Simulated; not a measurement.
Results of a calculation; reference values are marked as such.
Problem. Code: a radial shooting solver on a logarithmic mesh with Libxc functionals. Model: scalar-relativistic Kohn-Sham, exchange-only LDA, spin-unpolarised, spherical densities, finite nucleus; Fermi nuclear charge, rms radius of each element as measured or else 0.836 A^(1/3) + 0.57 fm. Response by self-consistent Sternheimer equations with the Hartree and adiabatic exchange-only LDA kernel, the relativistic mass of each level held fixed and spin-orbit coupling left out. For heavy and open-shell atoms this level of theory can miss by tens of per cent. Rank Ti, Bk+, Hf3+, Xe2+, Pm (NIST ground configurations) by static dipole polarisability, largest first.

Solution. Pm 195.9, Ti 101.6, Bk+ 55.41, Xe2+ 13.11, Hf3+ 6.867 bohr^3.

Timing: 5 timed runs behind this took 0.41 to 1.3 s of wall time each (median 0.83 s), on one thread (processor not recorded).
